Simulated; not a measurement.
Results of a calculation; reference values are marked as such.
Species: Fe V. Configuration: [Ar] 3d4. Level of theory: non-relativistic Kohn-Sham, BLYP, spin-polarised, spherical densities, point nucleus; open shells are filled with parallel spins first (a radial shooting solver on a logarithmic mesh with Libxc functionals).

Normalised radial functions P(r) = r R(r), r in bohr:

```
   r/bohr * 2p down (the largest magnitude, 2, reaches the edge; | marks zero)
 0.003701 *
 0.005434 *
 0.008042 |*
  0.01181 | *
  0.01733 |  *
  0.02565 |      *
  0.03766 |            *
  0.05574 |                     *
  0.08183 |                                  *
   0.1211 |                                               *
   0.1778 |                                                      *
    0.261 |                                               *
   0.3863 |                            *
   0.5672 |          *
   0.8394 | *
    1.232 *
    1.824 *
    2.677 *
    3.931 *
    5.818 *
```

2p down: eigenvalue -756.27 eV, 0 radial nodes, <r> = 0.236 bohr, 90 % of the charge inside 0.387 bohr.

Timing: the calculation behind this needed 0.18 s (wall time) on one thread (processor not recorded).
